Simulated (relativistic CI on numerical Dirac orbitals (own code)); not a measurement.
# Level scheme of Fm2+

Calculated at this level of theory: Dirac-Coulomb-Breit CI, KLI orbitals optimised for each configuration, a model potential for QED, valence Slater integrals scaled by 0.7 (own radial code, finite nucleus).

CI space (outside the closed core [Rn]): 5f¹².

The lowest level is 5f¹² ³H6, with 97 % of that term; Hund's rules for 5f¹² give ³H with J = 6, in agreement.

```
No.  Configuration  Term  J  E (eV)    %  Lifetime (s)   jj configuration (%)
  1           5f¹²    ³H  6  0.0000   97                         5f7/2^6 (96)
  2           5f¹²    ³F  4  0.3368   60      2.11e+05          5f7/2^6 (100)
  3           5f¹²    ¹D  2  1.3656   49      3.57e+02           5f7/2^6 (90)
  4           5f¹²    ³H  5  1.6206  100      1.71e-02  5f5/2^5 5f7/2^7 (100)
  5           5f¹²    ³F  4  1.9908   35      3.98e-02   5f5/2^5 5f7/2^7 (98)
  6           5f¹²    ³F  3  2.0869  100      2.19e-02  5f5/2^5 5f7/2^7 (100)
  7           5f¹²    ³P  0  3.0461   76      8.83e+00           5f7/2^6 (88)
  8           5f¹²    ³P  2  3.0837   56      2.42e-02   5f5/2^5 5f7/2^7 (78)
  9           5f¹²    ¹I  6  3.4709   97      4.10e-02   5f5/2^5 5f7/2^7 (96)
 10           5f¹²    ³H  4  3.5640   62      1.04e-02   5f5/2^4 5f7/2^8 (98)
 11           5f¹²    ³P  1  3.7842  100      3.14e-02  5f5/2^5 5f7/2^7 (100)
 12           5f¹²    ¹D  2  4.6997   49      9.05e-03   5f5/2^4 5f7/2^8 (86)
 13           5f¹²    ¹S  0  7.3076   76      3.34e-03   5f5/2^4 5f7/2^8 (88)
```

Energies count from the lowest computed level; lifetimes are radiative, by E1, M1, E2, M2 decay to levels of this space only. Filled j subshells are mostly left out of the jj labels.

The mean weight of the leading LS term, summed over parents, in these 13 levels is 74 %, and that of the leading jj configuration (from the same eigenvectors) 94 %, so jj coupling describes them better and the LS labels are nominal.

One configuration and one scale for all Slater integrals: terms of lower spin can come out thousands of cm⁻¹ low, and their order can be wrong.

LS names give the leading component of a level, which can be under half, so a name can repeat, a term be missing and a line seem to break the LS rules.

The calculation behind this took 0.32 s on one thread (processor not recorded).
